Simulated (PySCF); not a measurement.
The PySCF input:
```python
from pyscf import gto, scf, dft

mol = gto.Mole()
mol.atom = '''
    C    -3.033521   -0.411638   -0.034809
    C    -1.770025    0.350314    0.316229
    O    -0.651619   -0.388281   -0.186657
    C     0.543142    0.144232    0.047121
    O     0.750808    1.169785    0.632152
    O     1.479415   -0.650622   -0.475858
    C     2.819482   -0.207936   -0.304952
    H    -3.010686   -1.399798    0.415705
    H    -3.899487    0.129935    0.334265
    H    -3.114096   -0.523906   -1.112223
    H    -1.766949    1.349051   -0.134229
    H    -1.660435    0.465920    1.400195
    H     3.443923   -0.972258   -0.759591
    H     2.970010    0.754233   -0.798475
    H     3.054417   -0.100063    0.755720
'''
mol.basis = 'sto-3g'
mol.charge = 0
mol.spin = 0
mol.verbose = 4
mol.build()

mf = dft.RKS(mol)
mf.xc = 'r2scan'
mf = mf.density_fit(auxbasis='def2-universal-jkfit')
mf.kernel()
```

Q: Predict the total energy from DF-R2SCAN/STO-3G run with PySCF.

A: -377.7337 Eh

Q: Give the dipole moment at the level DF-R2SCAN/STO-3G.

A: 0.38 D

Q: What is the computed nuclear repulsion energy (DF-R2SCAN/STO-3G)?

A: 320.9277 Eh

Q: Give the Mulliken (on the basis functions themselves) charges in atom order at the level DF-R2SCAN/STO-3G.

A: C1 -0.24, C2 -0.03, O3 -0.20, C4 0.32, O5 -0.28, O6 -0.20, C7 -0.13, H8 0.09, H9 0.09, H10 0.09, H11 0.09, H12 0.09, H13 0.10, H14 0.10, H15 0.10

Q: Predict the HOMO-LUMO gap from DF-R2SCAN/STO-3G.

A: 6.56 eV

Q: Give the number of basis functions at the level DF-R2SCAN/STO-3G.

A: 43
